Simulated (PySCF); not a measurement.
**EPR parameters of C2H2F4NSi**

Species: C₂H₂F₄NSi (doublet state).
Cartesian coordinates in Å at the GFN2-xTB level; atoms count from 1:
```
atom  x, y, z in Å
F1     2.9623   -1.4456   -0.6642
Si2    1.8327   -0.3862   -0.2814
N3     0.3614   -1.1012   -0.3311
C4    -0.8777   -0.7117   -0.1094
C5    -1.2061    0.6743    0.2931
F6    -2.5095    0.8826    0.4734
F7    -0.5840    1.0467    1.4467
F8    -0.7798    1.5990   -0.6126
H9     2.4930    0.8617   -0.0160
H10   -1.6834   -1.4151   -0.2210
```

The hyperfine couplings belong to this conformer and change with its torsions.

The species is `F[SiH]/N=C\C(F)(F)F` [radical].

Theory: PySCF, UKS B3LYP, pcH-1 on C F H N Si, non-relativistic, mean-field spin-orbit, GIAO. Geometry: GFN2-xTB, one conformer, isolated molecule. Couplings are sensitive to structure, and on GFN2-xTB geometries they can be far from those on DFT ones. The SCF solution wasn't tested for stability.

```json
{"g1, g2, g3": "2.00193, 2.00274, 2.00369", "g_iso": "2.00279", "Form of g": "rhombic: the two nearest values differ by 46 % of g3 − g1", "⟨S²⟩": "0.7646 (exact 0.7500)", "Total energy": "-821.05730 Eh"}
```

Isotropic coupling and dipolar principal values T1 to T3, in MHz; ρ(0) is the spin density at the nucleus:

```tsv
atom	isotope	a_iso	of which spin–orbit	T1	T2	T3	Mulliken spin population	ρ(0) (bohr⁻³)
F1	19F	63.3	0.8	-93.4	-86.4	179.7	0.02	0.0148
Si2	29Si	-104.9	0.8	-117.5	57.9	59.6	0.53	0.1189
N3	14N	-8.9	0.0	-5.0	1.0	4.0	-0.10	-0.0275
C4	13C	54.0	-0.1	-51.9	-49.8	101.7	0.59	0.0481
C5	13C	-25.9	0.0	-2.1	0.0	2.1	-0.01	-0.0230
F6	19F	-2.5	0.0	-11.7	-6.2	17.9	0.00	-0.0006
F7	19F	53.2	0.1	-38.3	-33.8	72.1	0.01	0.0126
F8	19F	53.4	0.1	-38.2	-33.8	72.1	0.01	0.0127
H9	1H	-36.9	0.0	-7.3	1.7	5.6	-0.03	-0.0083
H10	1H	-45.6	0.0	-24.2	-0.6	24.8	-0.03	-0.0102
```

Largest spin populations (Mulliken): C4 (+0.59), Si2 (+0.53) and N3 (-0.10). The positive populations add up to 1.17 and the negative ones to -0.17, together 2S = 1. The angles at C4 add up to 360.0°, so it is planar; its axial dipolar tensor and the negative coupling of its proton fit spin in a p orbital normal to that plane.

Si2, the radical centre as drawn in `F[SiH]/N=C\C(F)(F)F`, holds a spin population of +0.53 out of 1.

Axes: g1 points within 2° of the C4–C5 bond and g3 points within 11° of the Si2–N3 bond.

Under fast tumbling the dipolar parts average out, and these isotropic splittings remain: 1 × 19F (F1, I = 1/2, 2 lines) with 2.26 mT, 1 × 1H (H10, I = 1/2, 2 lines) with 1.63 mT, 1 × 1H (H9, I = 1/2, 2 lines) with 1.32 mT, 3 × 19F (F6/F7/F8, I = 1/2, 4 lines) with 1.24 mT and 1 × 14N (N3, I = 1, 3 lines) with 0.32 mT.

Class means assume fast exchange of nuclei equivalent by connectivity; if that motion is slow, each nucleus keeps its own coupling. The three 19F nuclei of mean +34.7 MHz run from -2.5 to 53.4 MHz in the frozen geometry.

The 13C coupling of C4 (54.0 MHz) shows only in satellite lines or after enrichment, since that isotope makes up about 1.07 % of natural carbon.

The 29Si coupling of Si2 (-104.9 MHz) shows only in satellite lines or after enrichment, since that isotope makes up about 4.7 % of natural silicon.

The spin density at the nucleus, in bohr⁻³, is negative for N3 (-0.0275), C5 (-0.0230) and H10 (-0.0102), for instance. A restricted open-shell determinant has no negative spin density anywhere; here it arises because α and β orbitals differ (spin polarisation).

Time: 67 s of wall time (grids of density and orbitals included); peak memory 0.79 GiB. Hardware: Arm Neoverse V1, one thread, shared host with 32 logical CPUs at a one-minute load of 30.
